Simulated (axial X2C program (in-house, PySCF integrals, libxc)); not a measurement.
LvBr: from Re and ωe to a spectrum

A bond curve at the PBE0 level, non-relativistic, was computed with an axial X2C code built on PySCF integrals (basis Lv dyall-v2z [11s10p8d5f], Br dyall-v2z [7s7p4d] (cores contracted in-house)) for the state M_S = 1/2, Λ = 1 (beyond evenly filled blocks: π+α, π+β, π-α). Its fit gives Re = 2.7391 Å, ωe = 213.2 cm⁻¹, ωexe = 0.389 cm⁻¹ and αe = 9.064e-05 cm⁻¹; the masses are 293.0000 and 78.9183 u. The Hamiltonian is X2C with the speed of light multiplied by 100, the non-relativistic limit, so these are model numbers and not those of the real molecule.

(1) Find the reduced mass, Be and the force constant.

(2) Estimate De from a Morse curve and compare with the computed well depth of 2.350 eV to Lv + Br.

(3) Estimate the centrifugal constant by the Kratzer relation.

(4) The dipole moment p changes by 3.94 D/Å at Re. What harmonic infrared intensity follows?

(5) A Morse curve ties αe to the other constants (Pekeris). How well does that hold?

The state is a single determinant with fixed occupations, the lowest that a limited PBE0 search found. Dissociation energies refer to the lowest single-determinant-based atoms at the same level and basis. The functionals have no current-density term, which raises determinants with orbital currents, atoms included.

Results:

(1) From the PBE0 values: μ = 62.1724 u. Be = 16.8576/(μ Re²) = 0.03614 cm⁻¹. k = 5.8918×10⁻⁷ μ ωe² = 1.67 mdyn/Å.

(2) De(Morse) = ωe²/(4ωexe) = 3.622 eV against 2.350 eV computed, a ratio of 1.54. The extrapolation overshoots: the well softens faster than a Morse curve, or the lowest atomic limit lies below the one to which the curve heads.

(3) D = 4Be³/ωe² = 4.15e-09 cm⁻¹.

(4) I = 42.256 × (dp/dR)²/μ = 11 km/mol.

(5) αe(Morse) = 6Be²/ωe × (√(ωexe/Be) − 1) = 8.383e-05 cm⁻¹; the PBE0 curve gives 9.064e-05 cm⁻¹, a ratio of 0.92.

Cost: the run behind this (2 atoms in its input) took 5.1 s (wall time) on one thread of Arm Neoverse V2. The host was shared with other jobs, which can slow a run.
